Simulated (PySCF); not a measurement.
Compound: MoO2Br2 (singlet state).
Z-matrix (Å and degrees, PBE0-D3(BJ)/def2-SVP geometry), rows numbered from 1:
```
Mo
O   1  1.6613
O   1  1.6604  2  106.74
Br  1  2.4018  2  110.11  3  -119.00
Br  1  2.3960  2  109.72  3   118.09
```

Computed at PBE0/pcSseg-1 (def2-TZVP on Mo) (PySCF, non-relativistic but for the core potentials past Kr), with Q(17O) = −0.0256 b, Q(79Br) = 0.313 b: O2, 17O (I = 5/2): χzz = 3.736 MHz, η = 0.897; Br4, 79Br (I = 3/2): χzz = 216.3 MHz, η = 0.433.

(1) Find the zero-field quadrupole resonance frequencies of 17O at O2.

(2) Find the zero-field quadrupole resonance frequencies of 79Br at Br4.

Answers

(1) From the eigenvalues of H = χ/[4I(2I − 1)] × [3Iz² − I(I + 1) + η(Ix² − Iy²)], steps between neighbouring levels, labelled as for η = 0: ±1/2↔±3/2 0.922 MHz, ±3/2↔±5/2 1.005 MHz (oxygen bonded to Mo).

(2) From ν = (|χ|/2)√(1 + η²/3): ν = 111.5 MHz (bromine bonded to Mo). For 81Br the ratio of quadrupole moments, 0.8354, gives 93.11 MHz.

In a crystal, neighbours and librations shift these lines. Geometry: PBE0-D3(BJ)/def2-SVP; no solvent, vibrations or thermal averaging. Atoms past krypton carry effective core potentials; spin–orbit coupling is left out. The calculation is non-relativistic apart from the core potentials, for bromine too. These gradients aren't converged with respect to the basis.

The run behind these numbers computed NMR shieldings as well. On one thread, Arm Neoverse V1, on a shared host, this took 18 s of wall time.
